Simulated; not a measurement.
Consider the redistribution: `[OH][SnH]([OH])[Br]` + `[CH3][Cd][OH]` → `[CH3][SnH]([OH])[Br]` + `[OH][Cd][OH]`.

Gas-phase electronic energies from the program, PBE0-D4/def2-TZVP geometries. CCSD(T)/CBS is the MP2 limit (def2-TZVPP, def2-QZVPP) plus CCSD(T) − MP2 in def2-TZVPP, frozen cores. def2 core potentials past Kr. For Br, Cd, Sn outer-core shells are correlated without core-valence functions, which leaves a few kJ/mol of doubt a bond. Scalar relativity is left out up to krypton. Each species was taken in one conformer, which may not be the lowest.

| species | HF/def2-SVP energy (Eh) |
| --- | --- |
| `[OH][SnH]([OH])[Br]` | -2936.86223 |
| `[CH3][Cd][OH]` | -281.77639 |
| `[CH3][SnH]([OH])[Br]` | -2901.05518 |
| `[OH][Cd][OH]` | -317.57968 |

(1) Work out ΔE.

Largest T1 diagnostic among the species: 0.017.

## Answers

(1) ΔE = (-2901.05518) + (-317.57968) − (-2936.86223) − (-281.77639) = 0.00376 Eh = +9.9 kJ/mol. CCSD(T)/CBS gives +18.0 kJ/mol.

In def2-TZVPP, CCSD(T) changes the Hartree–Fock value by +4.6 kJ/mol (the triples alone add +1.7 kJ/mol) and MP2 changes it by +9.2 kJ/mol. Leaving LDA and LC-ωPBE aside and taking each functional with its dispersion term where it has one, the values, not all of them listed here, spread over 3.2 kJ/mol, from ωB97X-V to r2SCANh-D4. LDA lies +4.9 kJ/mol from PBE without D4.

Wall times of runs on species here (5 to 9 atoms): LC-wPBE/def2-TZVPP single point (3 runs), 0.5 to 3 s each on 2 to 4 threads; PBE0-D4/def2-TZVP vibrational analysis (4 runs), 11 s to 2 min each on 2 to 4 threads, plus one NVIDIA H100 GPU for one of the runs. They ran on various AMD EPYC, Arm Neoverse and Intel Xeon processors. The hosts and some GPUs were shared with other jobs. The program was a development build.
